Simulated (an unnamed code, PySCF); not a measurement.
C$_{3}$H$_{2}$F$_{3}$, charge +1, singlet, at a GFN2-xTB geometry (a state made from the parent by changing its charge). Base run: CASSCF(4,6)/STO-3G in PySCF.

The PySCF input:
```python
from pyscf import gto, scf, mcscf
import numpy

mol = gto.Mole()
mol.atom = '''
    C    -1.750440    0.100387   -0.693288
    C    -0.668962    0.302812    0.110550
    F    -0.737445    1.074213    1.173206
    C     0.604778   -0.288368   -0.120689
    F     0.830140   -1.059079   -1.107455
    F     1.606345   -0.097718    0.628273
    H    -1.710585   -0.531675   -1.571759
    H    -2.693035    0.585952   -0.453896
'''
mol.basis = 'sto-3g'
mol.charge = 1
mol.spin = 0
mol.verbose = 3
mol.build()

mf = scf.RHF(mol)
mf.kernel()
mc = mcscf.CASSCF(mf, 6, 4)
mc.fix_spin_(ss=0.0)
mc.kernel()
occ = numpy.linalg.eigvalsh(mc.fcisolver.make_rdm1(mc.ci, mc.ncas, mc.nelecas))[::-1]
ss = mc.fcisolver.spin_square(mc.ci, mc.ncas, mc.nelecas)[0]
print('natural occupations', occ.round(4), ' <S^2>', round(ss, 4))
```

Programs used: unnamed code, PySCF; a row that names a program was run with it.

Variants of this job, named by their change:

| change | ΔE vs base (mEh) | natural occupations | <S^2> of the state | outcome |
|---|---|---|---|---|
| base | 0.000 | 1.98 1.90 0.09 0.02 0.01 0.00 | 0.00 | converged |
| code = unnamed | 0.013 | - | - | converged |
| state_average = 2 states | 5.853 | - | - | converged |
| orbitals = fixed (CASCI) | 36.633 | 2.00 1.92 0.07 0.01 0.00 0.00 | 0.00 | converged |
| orbitals = fixed (CASCI); correction = SC-NEVPT2 | [?] | 2.00 1.92 0.07 0.01 0.00 0.00 | 0.00 | converged |
| active space = 10 electrons, 9 orbitals | -41.201 | 1.99 1.98 1.98 1.97 1.86 0.14 0.03 0.03 0.02 | 0.00 | converged |
| start = MP2 natural orbitals | 9.458 | 1.98 1.89 0.10 0.02 0.01 0.00 | 0.00 | converged |
| active space = 4 electrons, 5 orbitals | - | - | - | not converged |
| active space = 4 electrons, 4 orbitals | [?] | [?] | 0.00 | converged |
| active space = 10 electrons, 8 orbitals | - | - | - | not converged |
| conv_tol = 1e-5 | 0.173 | 1.98 1.90 0.09 0.02 0.01 0.00 | 0.00 | converged |

Q: What belongs in the gaps?

A: 
- orbitals = fixed (CASCI); correction = SC-NEVPT2, ΔE vs base (mEh): -179.1
- active space = 4 electrons, 4 orbitals, ΔE vs base (mEh): 13.868
- active space = 4 electrons, 4 orbitals, natural occupations: 1.98 1.88 0.12 0.02

Active orbitals are taken around the Fermi level unless the row says otherwise; CASSCF can end in different local minima, and two programs can end on different orbitals. State-averaged rows give the lowest state.
